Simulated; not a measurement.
Calculated with an electronic-structure code (gas phase, PBE0-D4/def2-TZVP geometries, no zero-point term in ΔE). CBS: MP2 limit from def2 TZ/QZ plus the TZ coupled-cluster correction, frozen cores. DFT in def2-TZVPP. B3LYP here is the variant with VWN-RPA as its local correlation; programs differ in this. For Ge outer-core shells are correlated without core-valence functions, which leaves a few kJ/mol of doubt a bond. Scalar relativity is left out up to krypton. Each species was taken in one conformer, which may not be the lowest.

`[GeH3][Al]1[CH2][SiH2]1` + `O[SiH](O)O` → `O[SiH](O)[O][GeH3]` + `[CH2]1[AlH][SiH2]1`  (cleavage of the Ge–Al bond)

```json
{"level": "r2SCAN-D4", "ΔE (kcal/mol)": "2.3", "difference from CCSD(T)/CBS": "1.0"}
{"level": "PBE0-D4", "ΔE (kcal/mol)": "3.8", "difference from CCSD(T)/CBS": "2.5"}
{"level": "B3LYP-D4", "ΔE (kcal/mol)": "0.4", "difference from CCSD(T)/CBS": "-0.9"}
{"level": "ωB97X-V", "ΔE (kcal/mol)": "-0.8", "difference from CCSD(T)/CBS": "-2.1"}
{"level": "ωB97M-V", "ΔE (kcal/mol)": "0.0", "difference from CCSD(T)/CBS": "-1.3"}
{"level": "B2PLYP", "ΔE (kcal/mol)": "0.2", "difference from CCSD(T)/CBS": "-1.1"}
{"level": "r2SCAN", "ΔE (kcal/mol)": "2.4", "difference from CCSD(T)/CBS": "1.1"}
{"level": "PBE0", "ΔE (kcal/mol)": "4.3", "difference from CCSD(T)/CBS": "3.0"}
{"level": "B3LYP", "ΔE (kcal/mol)": "1.4", "difference from CCSD(T)/CBS": "0.1"}
{"level": "HF/def2-TZVPP", "ΔE (kcal/mol)": "-4.8", "difference from CCSD(T)/CBS": "-6.1"}
{"level": "CCSD/def2-TZVPP", "ΔE (kcal/mol)": "-0.1", "difference from CCSD(T)/CBS": "-1.4"}
{"level": "CCSD(T)/def2-TZVPP", "ΔE (kcal/mol)": "0.4", "difference from CCSD(T)/CBS": "-0.9"}
{"level": "HF/def2-QZVPP", "ΔE (kcal/mol)": "-5.3", "difference from CCSD(T)/CBS": "-6.6"}
{"level": "SCS-MP2/def2-QZVPP", "ΔE (kcal/mol)": "-1.8", "difference from CCSD(T)/CBS": "-3.1"}
{"level": "MP2/CBS(def2)", "ΔE (kcal/mol)": "0.6", "difference from CCSD(T)/CBS": "-0.7"}
{"level": "CCSD/CBS(def2)", "ΔE (kcal/mol)": "0.8", "difference from CCSD(T)/CBS": "-0.5"}
{"level": "CCSD(T)/CBS", "ΔE (kcal/mol)": "1.3", "difference from CCSD(T)/CBS": "0"}
```

Largest T1 diagnostic among the species: 0.013.

From PBE to PBE0 (25 % exact exchange), in def2-TZVPP and without D4, ΔE moves by −1.2 kcal/mol. In def2-TZVPP, CCSD(T) changes the Hartree–Fock value by +5.2 kcal/mol (the triples alone add +0.5 kcal/mol) and MP2 changes it by +4.5 kcal/mol.

CCSD(T)/CBS has its own doubt, a few kJ/mol and more with outer-core shells, so smaller differences from it don't rank the levels.

Wall-clock times of runs on species here (8 to 11 atoms): PBE0-D4/def2-TZVPP single point (4 runs), 2.2 to 6 s each on 2 to 4 threads; B3LYP-D4/def2-TZVPP single point (4 runs), 3.7 to 9 s each on 2 to 4 threads; wB97X-V/def2-TZVPP single point (4 runs), 6 to 13 s each on 2 to 4 threads; MP2/def2-QZVPP single point (4 runs), 6 to 37 s each on 2 to 4 threads, plus one NVIDIA H100 GPU for one of the runs; CCSD(T)/def2-TZVPP single point (4 runs), 9 s to 3 min each on 2 to 4 threads, plus one NVIDIA H100 GPU for one of the runs; PBE0-D4/def2-TZVP vibrational analysis (2 runs), 74 to 90 s each on 2 threads. They ran on AMD EPYC 7R13 or Arm Neoverse V1 (where recorded). Some hosts and some GPUs were shared with other jobs. The program was a development build.
